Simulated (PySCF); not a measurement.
C₂H₁₂N₂Si₂, SMILES C[SiH2]CN[SiH2]N.

The structure is a stationary point at PBE0-D3(BJ)/def2-SVP. The structure was generated by enumeration, and PubChem lists no compound with its InChIKey, so it may never have been made. One conformer was computed; it need not be the lowest.

Two levels are set side by side: TDA-PBE/def2-SVPD (PySCF) and TDA-M06-2X/def2-SVPD (PySCF). Vertical, same geometry. The lowest singlet is HOMO→LUMO 98 % with PBE and HOMO→LUMO 69 % with the other functional; states are paired by order. Differences are taken from unrounded values.

```csv
quantity,TDA-M06-2X,TDA-PBE,TDA-PBE minus TDA-M06-2X
lowest singlet excitation (eV),5.91,4.97,-0.94
lowest triplet excitation (TDA) (eV),5.73,4.79,-0.94
first bright state (f over 0.05) (eV),6.48,5.13,-1.35
its oscillator strength,0.08,0.06,-0.02
```

Functionals without exact exchange tend to place singlet excitations lower, as here. Differences between two approximate levels are no errors against the true value.

Rough cost on one machine, each run with all the roots and properties that it gave: TDA-M06-2X against TDA-PBE about 10 times.
